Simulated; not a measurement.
All-electron atom: the francium ion Fr80+ in [He] 2s2 2p3 (the NIST ground configuration). Method: Dirac Kohn-Sham, relativistic LDA (MacDonald-Vosko exchange, VWN5 correlation), spin-unpolarised, spherical densities, finite nucleus; open shells fill j = l - 1/2 first; Fermi nuclear charge, rms radius 5.6951 fm; computed with a radial shooting solver on a logarithmic mesh with Libxc functionals.

Unscreened Slater integrals over Kohn-Sham orbitals (hartree). Large and small components are both included. Empty in this configuration: 3s1/2.

\begin{tabular}{lr}
integral & value \\ \hline
F0(2p3/2,2p3/2) & 15.774 \\
F2(2p3/2,2p3/2) & 7.5242 \\
F0(2p3/2,2p1/2) & 17.033 \\
G2(2p3/2,2p1/2) & 7.1775 \\
F0(2p3/2,2s1/2) & 15.292 \\
G1(2p3/2,2s1/2) & 8.6164 \\
F0(2p3/2,1s1/2) & 21.441 \\
G1(2p3/2,1s1/2) & 3.6217 \\
F0(2p3/2,3s1/2) & 8.1320 \\
G1(2p3/2,3s1/2) & 0.86122 \\
F0(2p1/2,2p1/2) & 18.782 \\
F0(2p1/2,2s1/2) & 16.469 \\
G1(2p1/2,2s1/2) & 8.1944 \\
F0(2p1/2,1s1/2) & 26.247 \\
G1(2p1/2,1s1/2) & 4.3445 \\
F0(2p1/2,3s1/2) & 8.4045 \\
G1(2p1/2,3s1/2) & 0.88771 \\
F0(2s1/2,2s1/2) & 15.109 \\
F0(2s1/2,1s1/2) & 22.086 \\
G0(2s1/2,1s1/2) & 2.8718 \\
F0(2s1/2,3s1/2) & 8.1001 \\
G0(2s1/2,3s1/2) & 0.82102 \\
F0(1s1/2,1s1/2) & 64.446 \\
F0(1s1/2,3s1/2) & 9.8639 \\
G0(1s1/2,3s1/2) & 0.71562 \\
F0(3s1/2,3s1/2) & 6.2593 \\
\end{tabular}

Run time: the run behind this needed 0.04 s on one thread (processor not recorded).
